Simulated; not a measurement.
Isomers of C2H6OSi. Gas-phase values, no solvent. One relaxed conformer stands for each flexible species; it need not be the lowest. Strings in code marks are SMILES.

Quantity: vertical ionisation energy (energy after one electron is removed minus that of the parent at the parent's geometry), in eV.

A: `C=CO[SiH3]` (C–C–O–Si torsion 180°)
B: `O[SiH]1CC1` (H–O–Si–C torsion 31°)
C: `C1C[SiH2]O1`
D: `C=C[SiH2]O` (C–C–Si–O torsion -7°, C–Si–O–H torsion -69°)
E: `C1OC[SiH2]1`
F: `C[Si@@H]1CO1`

Q: Order them by vertical ionisation energy (energy after one electron is removed minus that of the parent at the parent's geometry) (lowest first) at the level frozen-core CCSD(T)/cc-pVTZ // B3LYP-D3(BJ)/def2-TZVP.

A: B (9.06 eV), A (9.33 eV), E (9.71 eV), F (9.74 eV), C (10.39 eV), D (10.42 eV)
